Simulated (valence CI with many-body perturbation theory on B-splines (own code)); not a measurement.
## Ac74+: E2, M1 decay

Method: relativistic CI+MBPT: five valence electrons over a frozen Dirac-Fock core [Ne], a basis of 11 s, 11 p, 10 d, 8 f, 5 g, 2 h functions for each j, with the one-electron correlation potential Σ1 (screened to all orders), the two-electron term Σ2, the three-electron term Σ3, Breit, model QED; selected single and double excitations, second order for the rest, scaled by the run's own slope (own B-spline code, finite nucleus).

The last digits are not significant, and no measured levels were compared; by estimate large intervals hold to a few tenths of a per cent, small ones and those within an open d or f shell to about a per cent. Among the levels kept, up to 3300 cm⁻¹ of a level comes from second order outside the variational space, and about a tenth of that is noise between levels of different J, which matters for small intervals.

Lines 1 to 31 of 31 in falling wavelength, among levels below 195.80 Ry, chosen from the decays that carry over 1 % of a level's rate. Wavelengths and rates use the calculated energies. Electric multipoles are in the length gauge, E1 and E2 with the static RPA response of the core. Weak lines are less certain than strong ones. Lines between different terms over intervals too small for the method are left out, as are lines whose strength nearly cancels.

Levels are named by their leading jj configuration (3d3/2^4 stands for four electrons in 3d with j = 3/2), which in mixed levels can hold well under half, so a name can repeat and another be missing. Letters in brackets count levels of one name in rising energy.

```
λ vac (nm)                               Upper                               Lower  Type   A (s⁻¹)  Branch %
     6.463      (3s^2 3p1/2 3p3/2 3d5/2) J=9/2      (3s^2 3p1/2 3p3/2 3d3/2) J=7/2    M1  4.02e+07      22.7
     1.490          (3s^2 3p3/2^2 3d5/2) J=7/2  (3s^2 3p1/2 3p3/2 3d5/2) J=7/2 [b]    M1  5.29e+08       2.2
     1.487          (3s^2 3p3/2^2 3d5/2) J=9/2  (3s^2 3p1/2 3p3/2 3d5/2) J=7/2 [b]    M1  1.63e+09       9.9
     1.481  (3s^2 3p1/2 3p3/2 3d5/2) J=7/2 [a]          (3s^2 3p1/2^2 3d5/2) J=5/2    M1  3.37e+09      56.5
     1.454      (3s^2 3p1/2 3p3/2 3d5/2) J=9/2          (3s^2 3p1/2^2 3d5/2) J=5/2    E2  1.37e+08      77.2
     1.451  (3s^2 3p1/2 3p3/2 3d3/2) J=5/2 [a]          (3s^2 3p1/2^2 3d3/2) J=3/2    M1  1.86e+09      11.1
     1.446          (3s^2 3p3/2^2 3d5/2) J=7/2  (3s^2 3p1/2 3p3/2 3d5/2) J=5/2 [a]    M1  2.82e+09      11.8
     1.444          (3s^2 3p1/2 3p3/2^2) J=3/2          (3s^2 3p1/2^2 3p3/2) J=3/2    M1  5.76e+09      98.4
     1.444          (3s^2 3p1/2 3p3/2^2) J=3/2          (3s^2 3p1/2^2 3p3/2) J=3/2    E2  7.59e+07       1.3
     1.443  (3s^2 3p1/2 3p3/2 3d3/2) J=1/2 [a]          (3s^2 3p1/2^2 3d3/2) J=3/2    M1  3.66e+09      13.3
     1.440      (3s^2 3p3/2^2 3d5/2) J=5/2 [a]  (3s^2 3p1/2 3p3/2 3d5/2) J=3/2 [b]    M1  2.08e+09      11.8
     1.439                (3s^2 3p3/2^3) J=3/2          (3s^2 3p1/2 3p3/2^2) J=1/2    M1  1.44e+09       4.5
     1.436          (3s^2 3p3/2^2 3d5/2) J=7/2      (3s^2 3p1/2 3p3/2 3d5/2) J=9/2    M1  6.79e+08       2.8
     1.433          (3s^2 3p3/2^2 3d5/2) J=9/2      (3s^2 3p1/2 3p3/2 3d5/2) J=9/2    M1  2.40e+09      14.5
     1.426      (3s^2 3p1/2 3p3/2 3d3/2) J=7/2          (3s^2 3p1/2^2 3d3/2) J=3/2    E2  1.61e+08       4.3
     1.420          (3s^2 3p1/2 3p3/2^2) J=5/2          (3s^2 3p1/2^2 3p3/2) J=3/2    M1  9.69e+08      26.6
     1.420          (3s^2 3p1/2 3p3/2^2) J=5/2          (3s^2 3p1/2^2 3p3/2) J=3/2    E2  2.76e+08       7.6
     1.413          (3s^2 3p3/2^2 3d5/2) J=1/2  (3s^2 3p1/2 3p3/2 3d5/2) J=3/2 [a]    M1  5.31e+09       1.4
     1.410          (3s^2 3p3/2^2 3d5/2) J=7/2  (3s^2 3p1/2 3p3/2 3d5/2) J=7/2 [a]    M1  1.86e+09       7.8
     1.407          (3s^2 3p3/2^2 3d5/2) J=9/2  (3s^2 3p1/2 3p3/2 3d5/2) J=7/2 [a]    M1  1.88e+09      11.3
     1.406                (3s^2 3p3/2^3) J=3/2          (3s^2 3p1/2 3p3/2^2) J=5/2    M1  1.53e+09       4.7
     1.406                (3s^2 3p3/2^3) J=3/2          (3s^2 3p1/2 3p3/2^2) J=5/2    E2  4.43e+08       1.4
     1.389          (3s^2 3p1/2 3p3/2^2) J=1/2          (3s^2 3p1/2^2 3p3/2) J=3/2    M1  3.09e+09      90.0
     1.389          (3s^2 3p1/2 3p3/2^2) J=1/2          (3s^2 3p1/2^2 3p3/2) J=3/2    E2  2.19e+08       6.4
     1.384                (3s^2 3p3/2^3) J=3/2          (3s^2 3p1/2 3p3/2^2) J=3/2    M1  6.18e+09      19.1
     1.381      (3s^2 3p3/2^2 3d5/2) J=5/2 [a]  (3s^2 3p1/2 3p3/2 3d5/2) J=5/2 [a]    M1  4.16e+08       2.4
     1.375      (3s^2 3p3/2^2 3d5/2) J=5/2 [a]  (3s^2 3p1/2 3p3/2 3d5/2) J=3/2 [a]    M1  5.37e+08       3.0
     1.372      (3s^2 3p3/2^2 3d5/2) J=5/2 [a]      (3s^2 3p1/2 3p3/2 3d5/2) J=9/2    E2  2.15e+08       1.2
     1.349      (3s^2 3p3/2^2 3d5/2) J=5/2 [a]  (3s^2 3p1/2 3p3/2 3d5/2) J=7/2 [a]    M1  3.29e+09      18.6
    0.8812          (3s 3p1/2^2 3d3/2^2) J=5/2          (3s^2 3p1/2^2 3d3/2) J=3/2    E2  2.26e+09       1.7
    0.8644          (3s 3p1/2^2 3d3/2^2) J=1/2          (3s^2 3p1/2^2 3d3/2) J=3/2    E2  1.71e+09       1.2
```

Time and hardware: the run behind this needed 2.6 min of wall time on one thread of Intel Xeon Platinum 8488C (Sapphire Rapids). The host was shared, so the time is rough.
